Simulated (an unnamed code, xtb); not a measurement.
# Relative energy of two isomers of C3H7GeN3O

We compare X, `COc1ncn[n]1[GeH3]`, a singlet, with Y, `COc1cn[n]([GeH3])n1`, a singlet. Both are isolated molecules in the gas phase, relaxed with B3LYP-D3(BJ)/def2-SVP; the shapes shown needn't be the lowest conformers.

X (Å):

```csv
atom,x (Å),y (Å),z (Å)
C,-1.3886,0.1978,-3.6818
C,-1.0556,0.5454,-1.3946
C,-1.8474,-0.2713,0.3540
Ge,0.8460,2.5120,-0.2988
N,-1.9294,-0.3581,-1.0101
N,-0.9898,0.6168,0.8113
N,-0.4643,1.1593,-0.3384
O,-0.7169,0.8931,-2.6337
H,-2.4755,0.3614,-3.6223
H,-0.9915,0.6020,-4.6209
H,-1.1950,-0.8839,-3.6167
H,-2.4457,-0.8894,1.0236
H,0.2763,3.7289,-1.0440
H,1.0813,2.7843,1.1875
H,2.0953,1.9679,-1.0089
```

Y (Å):

```yaml
atoms:
  - { symbol: C, position_ang: [-1.4988, -0.4377, -3.6648] }
  - { symbol: C, position_ang: [-0.6704, -0.2091, -1.4878] }
  - { symbol: C, position_ang: [-0.1207, -0.5714, -0.2309] }
  - { symbol: Ge, position_ang: [-0.4686, 3.3298, 0.1921] }
  - { symbol: N, position_ang: [0.0044, 0.5372, 0.4906] }
  - { symbol: N, position_ang: [-0.4506, 1.5107, -0.2953] }
  - { symbol: N, position_ang: [-0.8685, 1.1028, -1.5079] }
  - { symbol: O, position_ang: [-0.9517, -1.0359, -2.4989] }
  - { symbol: H, position_ang: [-2.4512, 0.0702, -3.4399] }
  - { symbol: H, position_ang: [-0.8055, 0.3058, -4.0914] }
  - { symbol: H, position_ang: [-1.6663, -1.2511, -4.3822] }
  - { symbol: H, position_ang: [0.1672, -1.5507, 0.1427] }
  - { symbol: H, position_ang: [-1.9039, 3.8327, -0.0172] }
  - { symbol: H, position_ang: [-0.0327, 3.3541, 1.6591] }
  - { symbol: H, position_ang: [0.5165, 4.0617, -0.7324] }
```

**Question.** Estimate which is lower in electronic energy at CCSD(T)/def2-SVP + ΔMP2/def2-TZVPP, and by roughly how much.

**Answer.** The CCSD(T)/def2-SVP + ΔMP2/def2-TZVPP calculation puts structure X lower, by 0.785 eV.

Level by level:

```
                             level               geometry  E(Y) − E(X) (eV)  departure from the last row (eV)  job, with rough time for the two
                          GFN2-xTB               GFN2-xTB              +0.802                            +0.017                      optimisation
                         HF/STO-3G               GFN2-xTB              +0.609                            −0.176              single point, 0.72 s
                r2SCAN-D4/def2-SVP               GFN2-xTB              +0.701                            −0.084               single point, 5.2 s
             B3LYP-D3(BJ)/def2-SVP  B3LYP-D3(BJ)/def2-SVP              +0.745                            −0.040             optimisation, 1.9 min
                       HF/def2-SVP  B3LYP-D3(BJ)/def2-SVP              +1.104                            +0.319           part of the CCSD(T) run
                      MP2/def2-SVP  B3LYP-D3(BJ)/def2-SVP              +0.720                            −0.065           part of the CCSD(T) run
                  CCSD(T)/def2-SVP  B3LYP-D3(BJ)/def2-SVP              +0.818                            +0.033                      single point
CCSD(T)/def2-SVP + ΔMP2/def2-TZVPP  B3LYP-D3(BJ)/def2-SVP              +0.785                                               single point, 3.6 min
```

As drawn, Y has 1 C∷C, 1 N∷N in place of 2 C∷N (∷ is an aromatic bond).

None of the levels shown reverses the order. The largest departure from CCSD(T)/def2-SVP + ΔMP2/def2-TZVPP is that of HF/def2-SVP, 0.319 eV. The last row adds to CCSD(T) the change of the MP2 difference between the two basis sets, here −0.033 eV.

With thermal terms from frequencies at re-optimised GFN2-xTB minima (ideal gas, soft modes damped towards free rotors, one conformer each, 298.15 K, 1 atm): on the last row, ΔE + ΔZPE = +0.767, ΔH = +0.769, ΔG = +0.764 eV.

The correlated steps freeze 16 core orbitals; the filled d shell of Ge is correlated, in a basis made for valence electrons. Run with the unnamed code, xtb 6.7.1; the last row on 4 threads of Arm Neoverse V1 on a shared host.
